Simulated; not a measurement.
A geometry optimisation was started from the structure below. C3H5 (charge +1), drawn as [CH+]1CC1.

```xyz
8

C     -0.0799     0.9814    -0.0025
C      0.7408    -0.3087    -0.0115
C     -0.6812    -0.4243     0.0134
H     -0.1678     2.0621    -0.0053
H      1.2332    -0.4836    -0.9910
H      1.2666    -0.4760     0.9518
H     -1.1726    -0.6793    -0.9488
H     -1.1391    -0.6717     0.9940
```
Charge +1, spin multiplicity 1.

Q: Does this structure survive relaxation with PBE/def2-TZVP, restricted as run, and what comes out?

A: After 6 energy evaluations the energy has fallen by 15.9 kcal/mol and the intended bonds are there. The end point (C2v): first-order saddle, 534i cm⁻¹. The lowest imaginary mode moves mainly H4, H6, H8, H7, H5. The symmetry of the start probably held the run here.
Followed downhill from there, the structure relaxes by a further 29.3 kcal/mol and now it rearranges, SMILES C=C[CH2+]. No longer counted as bonds: C2–C3 (1.54 → 2.38 Å). The end point (C2v): minimum.

Final geometry:
Bonds (Å): C1–C2 1.385, C1–C3 1.385, C1–H4 1.093, C2–H5 1.095, C2–H6 1.094, C3–H7 1.095, C3–H8 1.094; angles (°): C2–C1–C3 118.7, C2–C1–H4 120.7, C3–C1–H4 120.7, C1–C2–H5 121.0, C1–C2–H6 121.6, H5–C2–H6 117.4, C1–C3–H7 121.0, C1–C3–H8 121.6, H7–C3–H8 117.4.

Bonds are judged by distance (1.2 times the sum of covalent radii, 1.32 for bridging hydrogen, 1.5 where pieces are held stiffly; atoms across a flat four-ring of two O, N, S or halogen bridges, and doubly bridged s-block atoms, are not joined).
